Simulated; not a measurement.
A set of 12 reactions (redistribution), with CCSD(T)/CBS values in kJ/mol:

| reaction | ΔE |
| --- | --- |
| `N=[CH][Al]([SH])[Cl]` + `B[Si](O)(F)Cl` → `[BH2][Al]([SH])[CH]=N` + `O[Si](F)(Cl)Cl` | 78.7 |
| `[OH][GeH2][SH]` + `[SiH3]O[CH2][ZnH]` → `[SiH3][O][GeH2][SH]` + `O[CH2][ZnH]` | -4.7 |
| `C[O][SnH2][SeH]` + `CN[SiH2]Cl` → `C[NH][SnH2][O]C` + `Cl[SiH2][SeH]` | 94.0 |
| `[CH3][Al]([CH3])[F]` + `CBBF` → `[CH3][Al]([F])[F]` + `CBBC` | -64.4 |
| `O=C[SiH2][SiH3]` + `C[SiH](S)O[SiH3]` → `[SiH3]O[SiH2][SiH3]` + `C[SiH](S)C=O` | 19.7 |
| `NPB[SiH3]` + `[F][Zn][GaH2]` → `[SiH3][BH][GaH2]` + `N[PH][Zn][F]` | 73.5 |
| `C[SiH](F)Br` + `O[SiH](O)S[SiH2]Cl` → `C[SiH](F)S[SiH](O)O` + `Cl[SiH2]Br` | -1.2 |
| `C=N[SiH2][TeH]` + `Cl[CH2][GeH3]` → `ClC[SiH2][TeH]` + `C=[N][GeH3]` | 32.4 |
| `C[SiH](Cl)[NH][AlH2]` + `B[SiH2]F` → `F[SiH2][AlH2]` + `BN[SiH](C)Cl` | -41.0 |
| `OB[Si](F)([SiH3])Cl` + `SBCl` → `OBBS` + `F[Si]([SiH3])(Cl)Cl` | -23.4 |
| `OC[SiH](F)S` + `ClB(Cl)[SeH]` → `OC[SiH](S)Cl` + `FB(Cl)[SeH]` | -9.1 |
| `NB(F)[CH2][GeH3]` + `[CH3][GaH][CH2]F` → `FB[CH2][GeH3]` + `[CH3][Ga]([NH2])[CH2]F` | 64.2 |

Isolated molecules relaxed with PBE0-D4/def2-TZVP; ΔE leaves out vibrations. CBS: MP2 limit from def2 TZ/QZ plus the TZ coupled-cluster correction, frozen cores. This one scheme is used for every species. DFT in def2-TZVPP. B3LYP here is the variant with VWN-RPA as its local correlation; programs differ in this. Elements past krypton have def2 core potentials. For Br, Ga, Ge, Se, Sn, Te outer-core shells are correlated without core-valence functions, which leaves a few kJ/mol of doubt a bond. Scalar relativity is left out up to krypton. Each species was taken in one conformer, which may not be the lowest.

Give the mean, mean absolute and largest difference (level minus CCSD(T)/CBS, kJ/mol) for: PBE-D4, B3LYP-D4, ωB97X-V, ωB97M-V, B2PLYP, r2SCAN, B3LYP, HF/def2-TZVPP, MP2/def2-TZVPP, SCS-MP2/def2-TZVPP, CCSD/def2-TZVPP, HF/def2-QZVPP, MP2/def2-QZVPP, MP2/CBS(def2). (Best estimate.)

Computed: 
```json
{"level": "PBE-D4", "mean": "0.7", "mean absolute": "4.0", "largest": "-14.7"}
{"level": "B3LYP-D4", "mean": "1.4", "mean absolute": "3.1", "largest": "9.0"}
{"level": "ωB97X-V", "mean": "0.5", "mean absolute": "2.5", "largest": "8.0"}
{"level": "ωB97M-V", "mean": "1.3", "mean absolute": "2.8", "largest": "11.4"}
{"level": "B2PLYP", "mean": "1.6", "mean absolute": "2.4", "largest": "4.6"}
{"level": "r2SCAN", "mean": "1.5", "mean absolute": "2.4", "largest": "10.3"}
{"level": "B3LYP", "mean": "1.8", "mean absolute": "3.5", "largest": "8.3"}
{"level": "HF/def2-TZVPP", "mean": "1.3", "mean absolute": "6.3", "largest": "12.7"}
{"level": "MP2/def2-TZVPP", "mean": "1.2", "mean absolute": "1.5", "largest": "5.1"}
{"level": "SCS-MP2/def2-TZVPP", "mean": "0.8", "mean absolute": "1.6", "largest": "4.2"}
{"level": "CCSD/def2-TZVPP", "mean": "0.4", "mean absolute": "1.7", "largest": "4.2"}
{"level": "HF/def2-QZVPP", "mean": "0.9", "mean absolute": "6.2", "largest": "13.1"}
{"level": "MP2/def2-QZVPP", "mean": "0.7", "mean absolute": "1.7", "largest": "3.7"}
{"level": "MP2/CBS(def2)", "mean": "0.6", "mean absolute": "2.0", "largest": "-3.9"}
```

The largest T1 diagnostic in the set is 0.017, for `NPB[SiH3]` (customary mark 0.02).

CCSD(T)/CBS is a level of theory with its own doubt, and the functionals carry their triple-zeta basis error, so these figures describe this set and don't rank the functionals.

Wall-clock times of runs on species here (5 to 14 atoms): PBE-D4/def2-TZVPP single point (48 runs), 1.1 to 10 s each on 2 to 4 threads, plus one NVIDIA H100 GPU for 2 of the runs; B3LYP-D4/def2-TZVPP single point (48 runs), 1.6 to 22 s each on 2 to 4 threads, plus one NVIDIA H100 GPU for 2 of the runs; wB97X-V/def2-TZVPP single point (48 runs), 3.2 to 27 s each on 2 to 4 threads, plus one NVIDIA H100 GPU for 2 of the runs; MP2/def2-QZVPP single point (42 runs), 6 to 54 s each on 2 to 4 threads, plus one NVIDIA H100 GPU for 4 of the runs; CCSD(T)/def2-TZVPP single point (44 runs), 4.8 s to 9.9 min each on 2 to 4 threads, plus one NVIDIA H100 GPU for 5 of the runs; CCSD(T)/def2-QZVPP single point (2 runs), 12 s to 5.5 min each on 2 threads, plus one NVIDIA H100 GPU for one of the runs. They ran on various AMD EPYC, Arm Neoverse and Intel Xeon processors (where recorded). Some hosts and some GPUs were shared, so the times are rough. The program was a development build.
